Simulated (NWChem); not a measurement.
System meant: C$_{2}$H$_{4}$AuCl; SMILES of its parts C=C.[Au][Cl]

NWChem input:

```
start job
memory heap 200 mb stack 900 mb global 1100 mb
geometry units angstroms noautoz
  Au     0.000000     0.000000    -0.039966
  Cl     0.000000     0.000000     2.227130
  C      0.000000     0.693229    -2.084637
  C      0.000000    -0.693229    -2.084637
  H     -0.928610     1.255146    -2.227624
  H      0.928610     1.255146    -2.227624
  H      0.928610    -1.255146    -2.227624
  H     -0.928610    -1.255146    -2.227624
end
basis spherical
  Au library def2-svp
  Cl library def2-svp
  C library def2-svp
  H library def2-svp
end
ecp
  Au library def2-ecp
end
dft
  odft
  mult 2
  xc b3lyp
  iterations 150
  mulliken
end
task dft energy
```

End of the output:

```
 Summary of "ao basis" -> "" (spherical)
 ------------------------------------------------------------------------------
       Tag                 Description            Shells   Functions and Types
 ---------------- ------------------------------  ------  ---------------------
 Au                         def2-svp                12       32   6s3p2d1f
 Cl                         def2-svp                 8       18   4s3p1d
 C                          def2-svp                 6       14   3s2p1d
 H                          def2-svp                 3        5   2s1p

                                 NWChem DFT Module
                                 -----------------

 Summary of "ao basis" -> "ao basis" (spherical)
 ------------------------------------------------------------------------------
       Tag                 Description            Shells   Functions and Types
 ---------------- ------------------------------  ------  ---------------------
 Au                         def2-svp                12       32   6s3p2d1f
 Cl                         def2-svp                 8       18   4s3p1d
 C                          def2-svp                 6       14   3s2p1d
 H                          def2-svp                 3        5   2s1p

      Symmetry analysis of basis
      --------------------------

        a1         39
        a2         13
        b1         20
        b2         26

  number of electrons :                   52
  multiplicity        :                    2
 ------------------------------------------------------------------------
  no. of electrons and multiplicity not compatible                  52
 ------------------------------------------------------------------------
 ------------------------------------------------------------------------
  current input line :
    29: task dft energy
 ------------------------------------------------------------------------
 ------------------------------------------------------------------------
 There is an error in the input file
 ------------------------------------------------------------------------
 For more information see the NWChem manual at https://nwchemgit.github.io

0: no. of electrons and multiplicity not compatible:Received an Error in Communication
```

**Question.** Find the fault in this run and fix the input.

**Answer.** The program refused the input. Cause: the multiplicity doesn't fit the number of electrons (an even count wants an odd multiplicity, and the reverse). This input runs:
```
start job
memory heap 200 mb stack 900 mb global 1100 mb
geometry units angstroms noautoz
  Au     0.000000     0.000000    -0.039966
  Cl     0.000000     0.000000     2.227130
  C      0.000000     0.693229    -2.084637
  C      0.000000    -0.693229    -2.084637
  H     -0.928610     1.255146    -2.227624
  H      0.928610     1.255146    -2.227624
  H      0.928610    -1.255146    -2.227624
  H     -0.928610    -1.255146    -2.227624
end
basis spherical
  Au library def2-svp
  Cl library def2-svp
  C library def2-svp
  H library def2-svp
end
ecp
  Au library def2-ecp
end
dft
  xc b3lyp
  iterations 150
  mulliken
end
task dft energy
```
It converges to -674.44778 Ha (B3LYP/def2-SVP with def2 effective core potentials on Au).
